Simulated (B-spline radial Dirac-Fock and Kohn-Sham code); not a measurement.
Magnetic form factor of the 6d shell of Hs⁴⁺

System: the Hs⁴⁺ ion in the configuration 1s2 2s2 2p6 3s2 3p6 3d10 4s2 4p6 4d10 4f14 5s2 5p6 5d10 5f14 6s2 6p6 6d4 (predicted ground configuration).

The computed values come from a B-spline atomic structure program: configuration-average Dirac-Fock orbitals. ⟨j_K⟩ is the integral of the 6d radial density with the spherical Bessel function j_K(4πsr), s = sin θ/λ.

```
s (Å⁻¹)     ⟨j0⟩     ⟨j2⟩     ⟨j4⟩
      0   1.0000   0.0000   0.0000
   0.07   0.8807   0.0465   0.0009
   0.09   0.8100   0.0729   0.0022
   0.11   0.7287   0.1019   0.0047
   0.13   0.6407   0.1316   0.0086
   0.16   0.5045   0.1730   0.0173
    0.2   0.3321   0.2150   0.0343
   0.24   0.1874   0.2356   0.0559
    0.3   0.0397   0.2262   0.0894
   0.36  -0.0302   0.1828   0.1147
   0.45  -0.0422   0.0994   0.1250
   0.55  -0.0094   0.0291   0.1033
   0.67   0.0215  -0.0065   0.0603
   0.82   0.0262  -0.0060   0.0180
   1.01   0.0101   0.0091  -0.0022
   1.24  -0.0023   0.0137   0.0005
   1.52  -0.0011   0.0061   0.0078
```

Radial moments of the shell: ⟨r²⟩ = 3.498, ⟨r⁴⟩ = 18.75, ⟨r⁶⟩ = 145.7 in powers of bohr.
